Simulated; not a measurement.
The numbers below are computed, except where a source is named.
B IV, configuration [He]. Level of theory: scalar-relativistic Kohn-Sham, TASK exchange with Perdew-Wang LDA correlation, spin-polarised, spherical densities, finite nucleus; meta-GGA in the generalised Kohn-Sham scheme; Fermi nuclear charge, rms radius 2.406 fm (a radial shooting solver on a logarithmic mesh with Libxc functionals).

Normalised radial functions P(r) = r R(r), r in bohr:

r	1s
0.01006	0.2011
0.01269	0.2502
0.016	0.3104
0.02018	0.3833
0.02525	0.4675
0.03184	0.5704
0.04015	0.6901
0.05063	0.8261
0.06386	0.9757
0.08053	1.1331
0.1016	1.2886
0.1271	1.4232
0.1602	1.5281
0.2021	1.5763
0.2548	1.5473
0.3214	1.4281
0.4053	1.2211
0.5111	0.9492
0.6395	0.6649
0.8064	0.3972
1.017	0.1970
1.283	0.0774

1s: eigenvalue -236.13 eV, 0 radial nodes, <r> = 0.325 bohr, 90 % of the charge inside 0.582 bohr.

Run time: the run behind this took 0.02 s of wall time on one thread (processor not recorded).
